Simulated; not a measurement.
`CC1BOB1` + H₂ → `B1CBO1` + CH₄  (hydrogenolysis of a C–C bond)

Gas-phase electronic energies from the program, PBE0-D4/def2-TZVP geometries. CBS: MP2 limit from def2 TZ/QZ plus the TZ coupled-cluster correction, frozen cores. This one scheme is used for every species. DFT in def2-TZVPP.

`CC1BOB1`:

Cartesian coordinates in Å:
```
C -0.666 -0.444 1.231
C 0.202 -0.356 -0.001
B 1.136 0.832 -0.442
O 0.932 0.748 -1.818
B -0.227 0.063 -1.457
H -0.069 -0.557 2.139
H -1.352 -1.294 1.182
H -1.275 0.454 1.356
H 0.822 -1.252 -0.154
H 1.721 1.734 0.079
H -1.224 0.072 -2.114
```

H₂:

Z-matrix (Å, degrees):
```
H
H 1 0.746
```

`B1CBO1`:

Z-matrix (Å, degrees):
```
B
B 1 1.876
O 1 1.394 2 47.7
C 1 1.572 2 53.4 3 -156.1
H 1 1.193 2 156.6 3 75.9
H 2 1.193 1 156.6 3 -76.0
H 4 1.095 1 108.0 2 104.0
H 4 1.086 1 125.8 2 -122.5
```

CH₄:

Z-matrix (Å, degrees):
```
C
H 1 1.090
H 1 1.090 2 109.5
H 1 1.090 2 109.5 3 -120.0
H 1 1.090 2 109.5 3 120.0
```

| species | r2SCANh-D4 energy (Eh) |
| --- | --- |
| `CC1BOB1` | -204.74618 |
| H₂ | -1.17099 |
| `B1CBO1` | -165.44663 |
| CH₄ | -40.50000 |

(1) Work out ΔE.

Largest T1 diagnostic among the species: 0.014.

Results:

(1) ΔE = (-165.44663) + (-40.50000) − (-204.74618) − (-1.17099) = -0.02946 Eh = -0.80 eV. CCSD(T)/CBS gives -0.78 eV.

In def2-TZVPP, CCSD(T) changes the Hartree–Fock value by +0.19 eV (the triples alone add +0.04 eV) and MP2 changes it by +0.22 eV. The D4 term adds +0.08 eV with B3LYP and +0.04 eV with PBE0; it sums over pairs of atoms, weighted by their polarisabilities, and B3LYP, whose exchange is more repulsive, gets the larger term. From BLYP to BHLYP (50 % exact exchange), in def2-TZVPP and without D4, ΔE moves by −0.04 eV.

B3LYP here is the variant with VWN-RPA as its local correlation; programs differ in this.

Wall times of runs on species here (2 to 11 atoms): PBE0-D4/def2-TZVPP single point (4 runs), 0.05 to 6.5 s each; r2SCANh-D4/def2-TZVPP single point (4 runs), 0.2 to 4.9 s each; CCSD(T)/def2-TZVPP single point (4 runs), 0.1 s to 4.6 min each; PBE0-D4/def2-TZVP relaxation (4 runs), 0.15 to 33 s each; PBE0-D4/def2-TZVP vibrational analysis (4 runs), 0.15 s to 3 min each. They ran on 2 threads of Arm Neoverse V1 or Intel Xeon at 2.8 GHz (where recorded). Some hosts were shared, and the program was a development build.
